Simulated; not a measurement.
The same atomization along the group O, S, Se.

Calculated with an electronic-structure code (gas phase, PBE0-D4/def2-TZVP geometries, no zero-point term in ΔE). CCSD(T)/CBS is the MP2 limit (def2-TZVPP, def2-QZVPP) plus CCSD(T) − MP2 in def2-TZVPP, frozen cores. This one scheme is used for every species, atoms too. Functionals use def2-TZVPP. Open shells (•) are unrestricted, without spin–orbit coupling. Spin–orbit coupling would lower the free atoms: a little for C, F, O, S, Si; clearly for Se. Bonds to Se are less sure, by a few kJ/mol each and by 10 to 20 or more in all where they break to atoms, as the def2 sets lack core-valence functions. Scalar relativity is left out up to krypton. One conformer a species, not always the lowest.

```json
{"reaction": "`FCO[SiH3]` → C• + F• + 5 H• + O• + Si•", "CCSD(T)/CBS(def2) (kJ/mol)": "3183"}
{"reaction": "`FCS[SiH3]` → C• + F• + 5 H• + S• + Si•", "CCSD(T)/CBS(def2) (kJ/mol)": "?"}
{"reaction": "`FC[Se][SiH3]` → C• + F• + 5 H• + Se• + Si•", "CCSD(T)/CBS(def2) (kJ/mol)": "2883"}
```

(1) Fill in the missing values. (Estimate.)

Largest T1 diagnostic: 0.012, for Si•.

Answers

(1) The program gave: `FCS[SiH3]` → C• + F• + 5 H• + S• + Si•: +2950.4 kJ/mol.

For atomizations the MP2-based limit and the directly extrapolated one differ by several kJ/mol either way, and by 10 to 25 for some Ge, Se and Sn compounds, so smaller differences from it don't rank the levels.

Wall times of runs on species here (9 atoms): PBE0-D4/def2-TZVPP single point (3 runs), 2.3 to 3.9 s each on 2 to 4 threads; PBE0-D4/def2-TZVP vibrational analysis (2 runs), 2 to 2.3 min each on 2 threads. They ran on AMD EPYC 7B13 or Arm Neoverse V1. The hosts were shared, so the times are rough. The program was a development build.
